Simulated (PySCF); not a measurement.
**How methods differ on the ionisation energy of Rf(86+)**

Rf(86+) [Ar] (1S) → Rf(87+) [Ne] 3s2 3p5 (2P), as a difference of total energies. Calculation: PySCF 2.14, in an uncontracted even-tempered set (16 s from 34 bohr⁻², ratio 2.5; 13 p from 44 bohr⁻², ratio 2.5; 4 d from 170 bohr⁻², ratio 2.7; 4 f from 260 bohr⁻², ratio 2.7); the spin-free X2C one-electron Hamiltonian (Gaussian nucleus). Correlated levels: outer shells: 1s2 frozen; virtual orbitals above 40 to 60 times the deepest correlated orbital energy dropped. The calculations carry no spin-orbit coupling.

```csv
method,ionisation energy (eV)
UHF,13553.0
LDA,13551.4
PBE,13553.5
PBE0,13553.9
r2SCAN,13556.2
revPBE,13553.4
PW91,13554.6
MP2 (outer shells),13554.5
SCS-MP2 (outer shells),13554.3
```

A first-order spin-orbit estimate (lowest level to lowest level, LS coupling) adds -546.2 eV.

Breit and QED terms and the two-electron picture change are absent.

For comparison: 13010 ± 240 eV (theoretical estimate listed by NIST; NIST Atomic Spectra Database, ionization energies).
